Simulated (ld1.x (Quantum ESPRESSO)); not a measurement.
# How hard is this uranium (U) TM semilocal potential?

* Element: U
* Generator: ld1.x (Quantum ESPRESSO) 7.5
* Type: norm-conserving Troullier–Martins (semilocal form)
* Functional: PBE
* Relativity: scalar-relativistic
* Frozen core: [Xe] 4f14
* Valence charge: 24
* Reference configuration: 5d10 5f3 6s2 6p6 6d1 7s0 7p0 (charge +2)
* Partial waves: 6p (bound): rc 2.55 bohr; 5d (bound): rc 1.30 bohr; 5f (bound): rc 1.90 bohr; 6s (bound): rc 1.45 bohr
* Local potential: the s channel
* Core correction: a·sin(br)/r model core, default radius (core density twice the valence density)

Occupied shells without a wave of their own: 6d. They enter only through the test configuration that unscreens the potential, and ld1.x also counts them in the model core charge.

The pseudo-atom Hamiltonian at the reference potential is diagonalised in spherical Bessel functions j_l(qr) that vanish at 20 bohr, with q² up to the cutoff. All-electron valence levels (Ry): 6p -2.6663, 7p -0.7437, 5d -8.2350, 6d -1.0422, 5f -1.2005, 6s -4.4803, 7s -1.0958.

Question: How do the lowest levels (Ry) of each channel move with the cutoff, and are there ghosts?

Answer:

```
cutoff (Ry)     p #1     p #2     p #3     d #1     d #2     f #1     f #2     s #1     s #2  Σ f·Δε (mRy)
          8  -2.6535  -0.7532  -0.3425  -2.1252  -0.5317  -0.3762  -0.2027  -3.8959  -0.9733       65339.7
         15  -2.6620  -0.7586  -0.3452  -3.7475  -0.6567  -0.4149  -0.2232  -4.3465  -1.0669       47923.8
         30  -2.6661  -0.7595  -0.3455  -6.5687  -0.8619  -0.6634  -0.2885  -4.4380  -1.0963       18553.5
         45  -2.6663  -0.7596  -0.3455  -7.8078  -0.9849  -1.0476  -0.3168  -4.4711  -1.1014        4819.8
         60  -2.6663  -0.7596  -0.3455  -8.1624  -1.0374  -1.1718  -0.3219  -4.4786  -1.1035         833.2
         90  -2.6663  -0.7596  -0.3455  -8.2341  -1.0544  -1.2003  -0.3230  -4.4799  -1.1037          10.6
        140  -2.6663  -0.7596  -0.3455  -8.2348  -1.0548  -1.2005  -0.3230  -4.4803  -1.1038           1.8
        200  -2.6663  -0.7596  -0.3455  -8.2350  -1.0549  -1.2005  -0.3230  -4.4803  -1.1038           0.0
        400  -2.6663  -0.7596  -0.3455  -8.2350  -1.0549  -1.2005  -0.3230  -4.4803  -1.1038           0.0
```

Result: no extra level below or beside the all-electron valence levels (p, d, f, s tested); the semilocal form is local in each channel, so this says nothing of the separable form that plane-wave codes build from it; 10 mRy is reached at 100 Ry and 1 mRy at 160 Ry.

ld1.x takes every shell without a wave as core, so the model core holds the 6d electrons as well and exchange and correlation see them twice. This cancels in the reference configuration, but the file is broken for other ones, and its errors say nothing about a proper core correction. 3 of 7 tests not solved or not reliable.

Run time: the calculation behind this took 3.3 s of wall time on one thread (processor not recorded).
